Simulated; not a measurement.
Reaction (substitution at a C–O bond): `NBOCCF` + `CC(O)F` → `CC(F)OCCF` + `NBO`

Gas-phase electronic energies from the program, PBE0-D4/def2-TZVP geometries. CCSD(T)/CBS adds triple-zeta CCSD(T) − MP2 to the extrapolated MP2 energy (def2 sets, frozen cores). This one scheme is used for every species. DFT in def2-TZVPP. B3LYP here is the variant with VWN-RPA as its local correlation; programs differ in this. Each species was taken in one conformer, which may not be the lowest.

| level | ΔE (eV) |
| --- | --- |
| r2SCAN-D4 | -0.04 |
| B3LYP-D4 | -0.04 |
| B2PLYP | -0.04 |
| r2SCAN | -0.04 |
| PBE0 | -0.02 |
| SCS-MP2/def2-TZVPP | -0.06 |
| CCSD(T)/def2-TZVPP | -0.06 |
| MP2/def2-QZVPP | -0.06 |

Q: What does CCSD(T)/CBS give? (Estimate.)

A: The calculation gave: -0.06 eV. The listed levels differ from it by 0.02, 0.02, 0.02, 0.02, 0.04, 0.00, 0.00, 0.00 eV.

Largest T1 diagnostic among the species: 0.012.

In def2-TZVPP, CCSD(T) changes the Hartree–Fock value by −0.04 eV (the triples alone add −0.01 eV) and MP2 changes it by −0.04 eV.

CCSD(T)/CBS has its own doubt, a few kJ/mol and more with outer-core shells, so smaller differences from it don't rank the levels.

Wall times of runs on species here: PBE0-D4/def2-TZVP vibrational analysis (2 runs), 62 s to 3.9 min each. They ran on 2 threads of Intel Xeon at 2.5 GHz (where recorded). Some shared hosts; development build.
